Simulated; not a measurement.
Program: an electronic-structure code.

Input file:

```yaml
crystal:
  lattice:
    - [0.0, 5.43, 5.43]
    - [5.43, 0.0, 5.43]
    - [5.43, 5.43, 0.0]
  atoms:
    - { symbol: Si, position: [0.0, 0.0, 0.0] }
    - { symbol: Si, position: [0.125, 0.125, 0.125] }
    - { symbol: Si, position: [0.0, 0.0, 0.5] }
    - { symbol: Si, position: [0.125, 0.125, 0.625] }
    - { symbol: Si, position: [0.0, 0.5, 0.0] }
    - { symbol: Si, position: [0.125, 0.625, 0.125] }
    - { symbol: Si, position: [0.0, 0.5, 0.5] }
    - { symbol: Si, position: [0.125, 0.625, 0.625] }
    - { symbol: Si, position: [0.5, 0.0, 0.0] }
    - { symbol: Si, position: [0.625, 0.125, 0.125] }
    - { symbol: Si, position: [0.5, 0.0, 0.5] }
    - { symbol: Si, position: [0.625, 0.125, 0.625] }
    - { symbol: Si, position: [0.5, 0.5, 0.0] }
    - { symbol: Si, position: [0.625, 0.625, 0.125] }
    - { symbol: Si, position: [0.5, 0.5, 0.5] }
    - { symbol: Si, position: [0.625, 0.625, 0.625] }
    - { symbol: Cu, position: [0.5606437, 0.8143025, 0.8140148] }
total_charge: 1
basis:
  ecutwfc: 420.0
kpoints:
  mp_grid: { grid: [2, 2, 2] }
hamiltonian:
  xc: pbe
  dispersion: d3bj
scf:
  occupations: { method: fermi_dirac, width: 0.02 }
  lower_state_search: "off"
  max_iter: 79
neb:
  images: 3
  f_tol: 0.05
  max_iterations: 8
  order_check: false
  final_atoms:
    - { symbol: Cu, position: [0.3045034187, 1.0658538261, 0.8284854961] }
    - { symbol: Si, position: [0.625, 0.625, 0.625] }
    - { symbol: Si, position: [0.5, 0.5, 0.5] }
    - { symbol: Si, position: [0.625, 0.625, 0.125] }
    - { symbol: Si, position: [0.5, 0.5, 0.0] }
    - { symbol: Si, position: [0.625, 0.125, 0.625] }
    - { symbol: Si, position: [0.5, 0.0, 0.5] }
    - { symbol: Si, position: [0.625, 0.125, 0.125] }
    - { symbol: Si, position: [0.5, 0.0, 0.0] }
    - { symbol: Si, position: [0.125, 0.625, 0.625] }
    - { symbol: Si, position: [0.0, 0.5, 0.5] }
    - { symbol: Si, position: [0.125, 0.625, 0.125] }
    - { symbol: Si, position: [0.0, 0.5, 0.0] }
    - { symbol: Si, position: [0.125, 0.125, 0.625] }
    - { symbol: Si, position: [0.0, 0.0, 0.5] }
    - { symbol: Si, position: [0.125, 0.125, 0.125] }
    - { symbol: Si, position: [0.0, 0.0, 0.0] }
```

Command:

```bash
$ dft run input.yaml --threads 1 --pin off --max-ram 3072MiB --backend cpu --events-out ev --progress --plain --runs-dir out
```

Q: What happens when this is run?

A: The program refused the input.

```
Error: 2 input errors — fix all and re-run
  1. invalid value for `neb.final_atoms`: atom 0 is Cu but atom 0 of crystal.atoms is Si — the final endpoint must list the same atoms in the same order
  2. invalid value for `neb.final_atoms`: atom 16 is Si but atom 16 of crystal.atoms is Cu — the final endpoint must list the same atoms in the same order
```

Run time: the PBE-D3(BJ) path search behind this (17 atoms in its input) lasted 0.02 s of wall time on one thread of Arm Neoverse V2. The host was shared, and the program was a development build.
